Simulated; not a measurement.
Reaction (redistribution): `[SiH3][CH](Cl)[InH2]` + `CO[SiH3]` → `[SiH3][O][InH2]` + `CC([SiH3])Cl`

Calculated with an electronic-structure code (gas phase, PBE0-D4/def2-TZVP geometries, no zero-point term in ΔE). CCSD(T)/CBS adds triple-zeta CCSD(T) − MP2 to the extrapolated MP2 energy (def2 sets, frozen cores). DFT in def2-TZVPP. B3LYP here is the variant with VWN-RPA as its local correlation; programs differ in this. HSE06 is defined as in plane-wave codes. Elements past krypton have def2 core potentials. For In outer-core shells are correlated without core-valence functions, which leaves a few kJ/mol of doubt a bond. Close contacts that the SMILES don't draw, and that count in the energies: In···Cl 2.92 Å in `[SiH3][CH](Cl)[InH2]`.

`[SiH3][CH](Cl)[InH2]`:

```xyz
10

Si   -0.975    1.145    0.502
C     0.605    0.370   -0.107
Cl    1.677   -0.050    1.310
In    0.562   -1.688   -0.838
H    -0.736    2.388    1.285
H    -1.800    1.473   -0.695
H    -1.710    0.173    1.350
H     1.193    1.031   -0.743
H    -0.646   -2.701   -0.162
H     1.830   -2.140   -1.902
```

`CO[SiH3]`:

Z-matrix (Å, degrees):
```
C
O 1 1.408
H 1 1.091 2 108.3
H 1 1.096 2 111.5 3 119.2
H 1 1.096 2 111.5 3 -119.2
Si 2 1.642 1 122.4 3 -179.7
H 6 1.481 2 106.5 1 179.8
H 6 1.490 2 110.9 1 59.7
H 6 1.490 2 110.9 1 -60.1
```

`[SiH3][O][InH2]`:

Cartesian coordinates in Å:
```
Si -0.329 0.579 1.252
O 0.651 0.206 0.014
In 0.558 -0.765 -1.723
H -1.712 0.047 1.046
H -0.434 2.057 1.415
H 0.189 0.007 2.527
H 2.071 -0.725 -2.500
H -0.994 -1.405 -2.031
```

`CC([SiH3])Cl`:

```xyz
11

C     0.570    0.713   -1.098
C    -0.141    0.605    0.235
Si   -0.543   -1.166    0.760
Cl    0.875    1.314    1.543
H     0.808    1.752   -1.334
H     1.500    0.142   -1.096
H    -0.072    0.319   -1.891
H    -1.054    1.205    0.229
H     0.722   -1.936    0.855
H    -1.422   -1.787   -0.270
H    -1.244   -1.161    2.067
```

```tsv
level	ΔE (kJ/mol)	difference from CCSD(T)/CBS
LDA (SPW92)	-121.1	9.0
PBE-D4	-122.5	7.6
revPBE-D4	-124.4	5.7
BLYP-D4	-126.1	4.0
B97M-V	-133.1	-3.0
PBE0-D4	-124.4	5.7
B3LYP-D4	-127.2	2.9
r2SCANh-D4	-129.4	0.7
r2SCAN0-D4	-129.2	0.9
HSE06-D4	-123.9	6.2
BHLYP-D4	-128.9	1.2
CAM-B3LYP-D4	-131.1	-1.0
ωB97X-V	-129.1	1.0
ωB97M-V	-126.9	3.2
B2PLYP	-131.8	-1.7
PBE-QIDH	-129.9	0.2
PBE	-123.3	6.8
revPBE	-123.1	7.0
BLYP	-127.1	3.0
PBE0	-125.1	5.0
B3LYP	-128.5	1.6
r2SCANh	-129.5	0.6
r2SCAN0	-129.4	0.7
HSE06	-124.7	5.4
BHLYP	-131.8	-1.7
LC-ωPBE	-132.2	-2.1
RPA@PBE/def2-TZVPP	-123.9	6.2
HF/def2-SVP	-128.9	1.2
MP2/def2-SVP	-140.3	-10.2
CCSD/def2-SVP	-132.2	-2.1
CCSD(T)/def2-SVP	-131.4	-1.3
HF/def2-TZVPP	-134.6	-4.5
MP2/def2-TZVPP	-132.9	-2.8
SCS-MP2/def2-TZVPP	-133.0	-2.9
CCSD/def2-TZVPP	-130.0	0.1
HF/def2-QZVPP	-135.8	-5.7
SCS-MP2/def2-QZVPP	-134.3	-4.2
HF/CBS(def2)	-136.0	-5.9
MP2/CBS(def2)	-134.1	-4.0
CCSD/CBS(def2)	-131.2	-1.1
CCSD(T)/CBS	-130.1	0
```

**Question.** What do rigid-rotor, harmonic-oscillator terms from PBE0-D4/def2-TZVP frequencies (298.15 K, 1 bar) make of the CCSD(T)/CBS value? (Best estimate.)

**Answer.** The calculation gave: ΔZPE = +2.3 kJ/mol, ΔH = -129.0 kJ/mol, ΔS = -3 J/(mol·K), ΔG = -128.0 kJ/mol.

Largest T1 diagnostic among the species: 0.015.

From BLYP to BHLYP (50 % exact exchange), in def2-TZVPP and without D4, ΔE moves by −4.7 kJ/mol. Leaving LDA and LC-ωPBE aside and taking each functional with its dispersion term where it has one, the values spread over 10.5 kJ/mol, from B97M-V to PBE-D4.

CCSD(T)/CBS has its own doubt, a few kJ/mol and more with outer-core shells, so smaller differences from it don't rank the levels.

Wall times of runs on species here (8 to 11 atoms): revPBE-D4/def2-TZVPP single point (4 runs), 1.8 to 2.7 s each; LC-wPBE/def2-TZVPP single point (3 runs), 2.5 to 3.6 s each; BHLYP-D4/def2-TZVPP single point (4 runs), 2.5 to 3.9 s each; r2SCANh-D4/def2-TZVPP single point (4 runs), 4.5 to 6.5 s each; wB97M-V/def2-TZVPP single point (4 runs), 10 to 14 s each; PBE0-D4/def2-TZVP vibrational analysis (4 runs), 80 s to 2.5 min each. They ran on 2 to 4 threads of Arm Neoverse V1 or Arm Neoverse V2 (where recorded). Some hosts were shared, so the times are rough. The program was a development build.
